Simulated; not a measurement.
Reactions of CH2ClFOSi (`FC1(Cl)O[SiH2]1`).

Calculated with an electronic-structure code (gas phase, PBE0-D4/def2-TZVP geometries, no zero-point term in ΔE). CCSD(T)/CBS is the MP2 limit (def2-TZVPP, def2-QZVPP) plus CCSD(T) − MP2 in def2-TZVPP, frozen cores. This one scheme is used for every species, atoms too. Functionals use def2-TZVPP. Open shells (•) are unrestricted, without spin–orbit coupling. Spin–orbit coupling would lower the free atoms: a little for C, Cl, F, O, Si. For Br, Se outer-core shells are correlated without core-valence functions, so the limit isn't a true one: a few kJ/mol of doubt a bond, and 10 to 20 or more in all where bonds break to atoms. Scalar relativity is left out up to krypton. Each species was taken in one conformer, which may not be the lowest.

```
                                             reaction  MP2/CBS(def2) (kJ/mol)  ωB97M-V (kJ/mol)  CCSD/CBS(def2) (kJ/mol)  r2SCAN-D4 (kJ/mol)  CCSD(T)/CBS(def2) (kJ/mol)
   `FC1(Cl)O[SiH2]1` + HCl → `ClC1(Cl)O[SiH2]1` + H–F                     -18                 9                       -1                  11                          -5
`FC1(Cl)O[SiH2]1` + H₂Se → `FC1([SeH])O[SiH2]1` + HCl                     -15                -8                      -12                  -8                         -13
   `FC1(Cl)O[SiH2]1` + HBr → `ClC1(Br)O[SiH2]1` + H–F                     -27                 6                       -7                   7                         -11
  `FC1(Cl)O[SiH2]1` → C• + Cl• + F• + 2 H• + O• + Si•                    2522              2436                     2357                2446                        2420
     `FC1(Cl)O[SiH2]1` + NH₃ → `NC1(F)O[SiH2]1` + HCl                     -23               -28                      -29                 -25                         -26
```

Largest T1 diagnostic: 0.014, for `FC1(Cl)O[SiH2]1`.

Wall times of runs on species here (2 to 9 atoms): PBE0-D4/def2-TZVPP single point (10 runs), 0.15 to 6 s each on 2 to 4 threads; CCSD(T)/def2-QZVPP single point (5 runs), 0.75 to 10 s each on 2 threads; PBE0-D4/def2-TZVP vibrational analysis (9 runs), 1.2 s to 3.3 min each on 2 to 4 threads; CCSD(T)/def2-TZVPP single point (10 runs), 0.25 s to 3.4 min each on 2 to 4 threads. They ran on various AMD EPYC, Arm Neoverse and Intel Xeon processors (where recorded). Some hosts were shared, and the program was a development build.
